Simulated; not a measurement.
Geometry (Å), basis STO-3G:
```xyz
3

Be    -0.00244     0.49155    -0.08914
F      1.18984    -0.20124    -0.52015
F     -1.18875    -0.01723     0.55977
```

Output of a run of the program:

```
WARN dft: RAYON_NUM_THREADS=1 ignored (pool sized by the plan → 1); use --threads N
Functional definition: PBE0
integrals: 0.00 GiB planned
194 factors; integrals over basis functions are off by at most 1.2e-3 eV
mean field: 0.06 GiB planned
mean field evaluation 1: about -5739.1647 eV, gradient 2.5e1 eV
mean field evaluation 2: about -5740.9613 eV, gradient 1.9e1 eV
mean field evaluation 4: about -5744.1136 eV, gradient 7.8e-1 eV
mean field evaluation 8: about -5744.3659 eV, gradient 4.4e-2 eV
mean field evaluation 16: about -5744.3659 eV, gradient 5.6e-5 eV
a density is far from that of the atoms, so the factors are made again for it
208 factors; integrals over basis functions are off by at most 2.0e-5 eV
mean field: 0.06 GiB planned
mean field -5744.36605664 eV, -211.1015589104 hartree, gradient 2.3e-5 eV, S^2 0.751902; 0 other end points of the search recorded, 0 dependent functions left out
reference -5744.36607463 eV, -211.1015595716 hartree; 12, 11 occupied and 3, 4 virtual orbitals, 208 factors
Total energy: -5744.36607463 eV, -211.1015595716 hartree
```

**Question.** Write an input that produces this run.

**Answer.** This is not unique; one that fits is 
Input:
```yaml
crystal:
  periodic: [false, false, false]
  atoms:
    - {symbol: Be, position_ang: [-0.00244410, 0.49155060, -0.08914113]}
    - {symbol: F, position_ang: [1.18983741, -0.20123978, -0.52014940]}
    - {symbol: F, position_ang: [-1.18875115, -0.01722715, 0.55976768]}
basis:
  gaussian:
    orbitals: STO-3G
hamiltonian:
  xc: {name: PBE0}
total_charge: -1
magnetization: {spin_polarized: true, initial_magnetization: 1}
```
